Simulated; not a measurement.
Values are calculated unless marked as measured or tabulated.
Species: neutral americium. Configuration: [Rn] 5f7.5 7s1.5 (fractional occupations, a model configuration).

Code: a radial shooting solver on a logarithmic mesh with Libxc functionals. Model: Dirac Kohn-Sham, LDA (Slater exchange, Perdew-Wang correlation), spin-unpolarised, spherical densities, finite nucleus; open shells fill j = l - 1/2 first; Fermi nuclear charge, rms radius 5.9048 fm.

Energy parts (Ry):
total: -60962.2054
kinetic: 75854.4303
electron-nucleus: -158505.9887
Hartree: 22675.6864
exchange-correlation: -986.3334

Orbitals (lengths in bohr, moments of r in powers of bohr; <r^-3> diverges for s and p1/2; r(90%) holds 90 % of the orbital's charge):
orbital,occ.,eigenvalue (Ry),<r>,<r^-3>,r(90%),<r^2>
1s1/2,2,-9186.153,0.01303,-,0.0242,0.0002394
2s1/2,2,-1736.811,0.05383,-,0.0854,0.003506
2p1/2,2,-1679.245,0.04334,-,0.0737,0.002393
2p3/2,4,-1349.275,0.05399,39710,0.0878,0.003554
3s1/2,2,-442.7043,0.1403,-,0.207,0.02270
3p1/2,2,-415.9088,0.1315,-,0.199,0.02029
3p3/2,4,-339.2520,0.1506,9985,0.226,0.02637
3d3/2,4,-296.2901,0.1295,1784,0.201,0.01970
3d5/2,6,-281.0048,0.1351,1347,0.209,0.02131
4s1/2,2,-114.5982,0.3041,-,0.436,0.1046
4p1/2,2,-102.3038,0.3016,-,0.437,0.1037
4p3/2,4,-81.97570,0.3390,2681,0.490,0.1306
4d3/2,4,-62.27116,0.3343,453.0,0.495,0.1288
4d5/2,6,-58.57026,0.3453,332.2,0.510,0.1372
4f5/2,6,-32.60541,0.3314,83.73,0.512,0.1283
4f7/2,8,-31.61419,0.3368,78.02,0.520,0.1323
5s1/2,2,-25.58271,0.6268,-,0.885,0.4395
5p1/2,2,-20.66219,0.6491,-,0.924,0.4734
5p3/2,4,-15.63442,0.7295,659.6,1.04,0.5977
5d3/2,4,-8.39280,0.8099,93.23,1.18,0.7457
5d5/2,6,-7.64612,0.8384,67.17,1.22,0.7992
6s1/2,2,-3.58219,1.396,-,1.99,2.181
6p1/2,2,-2.16662,1.570,-,2.28,2.782
6p3/2,4,-1.40325,1.851,92.91,2.71,3.883
7s1/2,1.5,-0.26975,4.177,-,6.20,19.86
5f5/2,6,-0.09195,1.416,7.255,2.38,2.706
5f7/2,1.5,-0.01222,1.547,6.318,2.66,3.523

The highest occupied level is 5f7/2 at -0.166 eV. The density falls to 0.001 e/bohr^3 at r = 5.06 bohr. Summed over all electrons, <r^2> = 93.30 bohr^2, which gives a Langevin (diamagnetic) susceptibility term of -73.9 x 10^-6 cm^3/mol. The electron density at the nucleus is 7.848e+06 e/bohr^3.

Cost: the calculation behind this took 0.46 s (wall time) on one thread (processor not recorded).
